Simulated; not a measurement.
One start relaxed at several levels (unnamed code in def2-TZVP with def2 ECPs; correlated levels with the program's default frozen cores; the program runs unrestricted): [PdO]+, multiplicity 4.

```xyz
2

Pd     0.0021    -0.0346    -0.9184
O     -0.0021     0.0346     0.9184
```
Charge +1, spin multiplicity 4.

CCSD(T) started from a stationary point reached with PBE0/def2-TZVP with def2 ECPs. Bonds are judged by distance (1.2 times the sum of covalent radii, 1.32 for bridging hydrogen, 1.5 where pieces are held stiffly; atoms across a flat four-ring of two O, N, S or halogen bridges, and doubly bridged s-block atoms, are not joined).

The multiplicity alone is fixed; the levels may sit in different spatial states.

```
level         first stationary point  lowering from it (kcal/mol)  final structure  point group  O–Pd bonds (Å)  lowest mode (cm⁻¹)  rough cost (core-s, shared machine)
------------  ----------------------  ---------------------------  ---------------  -----------  --------------  ------------------  -----------------------------------
PBE                          minimum                          0.0       same bonds          C∞v           1.776                 707                                   40
r2SCAN                       minimum                          0.0       same bonds          C∞v           1.768                 716                                   60
B3LYP (VWN5)                 minimum                          0.0       same bonds          C∞v           1.789                 668                                   40
PBE0                         minimum                          0.0       same bonds          C∞v           1.776                 667                                   40
CCSD(T)                      minimum                          0.0       same bonds          C∞v           1.772                 746      2000 (from a pre-relaxed start)
```

No other multiplicity that converged ends lower. Spin–orbit coupling is left out, which matters for heavy atoms.
PBE, r2SCAN, B3LYP (VWN5), PBE0: At the end point <S²> = 3.76.
CCSD(T): At the end point <S²> of the reference = 3.77.
CCSD(T): Frozen orbitals beyond the core potentials: 1.
CCSD(T): The T1 diagnostic is 0.069, a warning sign for a single-reference method.
